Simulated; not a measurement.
```yaml
crystal:
  periodic: [true, true, true]
  atoms:
    - {symbol: Ru, position_ang: [0.519280, -0.067635, -0.843288]}
    - {symbol: C, position_ang: [-0.769783, 0.087719, 1.057758]}
    - {symbol: C, position_ang: [-2.251235, 0.288720, 1.094224]}
    - {symbol: C, position_ang: [-0.075027, -1.156823, 1.105035]}
    - {symbol: C, position_ang: [1.329027, -0.926504, 1.116371]}
    - {symbol: C, position_ang: [1.527657, 0.500896, 1.075720]}
    - {symbol: C, position_ang: [0.245004, 1.121299, 1.038368]}
    - {symbol: H, position_ang: [-2.542395, 1.212109, 0.572542]}
    - {symbol: H, position_ang: [-2.611056, 0.363199, 2.134480]}
    - {symbol: H, position_ang: [-2.771796, -0.553345, 0.615973]}
    - {symbol: H, position_ang: [-0.550162, -2.136220, 1.032430]}
    - {symbol: H, position_ang: [2.107425, -1.688030, 1.148231]}
    - {symbol: H, position_ang: [2.488642, 1.015938, 1.096568]}
    - {symbol: H, position_ang: [0.053548, 2.195470, 1.027101]}
    - {symbol: C, position_ang: [2.040430, -0.003997, -1.892692]}
    - {symbol: O, position_ang: [3.030663, 0.072357, -2.486102]}
    - {symbol: C, position_ang: [-0.373389, 1.119429, -1.938766]}
    - {symbol: O, position_ang: [-0.943750, 1.916291, -2.554948]}
    - {symbol: O, position_ang: [-0.251327, -1.722842, -1.719035]}
    - {symbol: H, position_ang: [-0.201756, -1.638040, -2.679972]}
basis:
  gaussian: {orbitals: def2-mTZVPP, fitting: {mean_field: cc-pVTZ-jkfit}}
hamiltonian: {xc: {name: CAM-B3LYP}, dispersion: d3bjatm}
scf: {lower_state_search: light}
output: {forces: true}
```

```sh
$ dft run in.yaml --threads 4 --pin off --events-out ev --progress --plain --max-ram 6963MiB
```

Shortened log:

```
Error: YAML parse error: error: line 2 column 3: crystal: missing field `lattice` (a structure is typed as `lattice` and `atoms`, a molecule's as `atoms` in Å alone, or read from a run's directory, `checkpoint`)
 --> <input>:2:3
1 | crystal:
2 |   periodic: [true, true, true]
3 |   atoms:
4 |     - {symbol: Ru, position_ang: [0.519280, -0.067635, -0.843288]}
```

In this input the species is marked periodic without a cell. The program refused the input.

Timing: the run behind this (20 atoms in its input) lasted 0.05 s of wall time on 4 threads of Arm Neoverse V2. The host was shared with other jobs. The program was a development build.
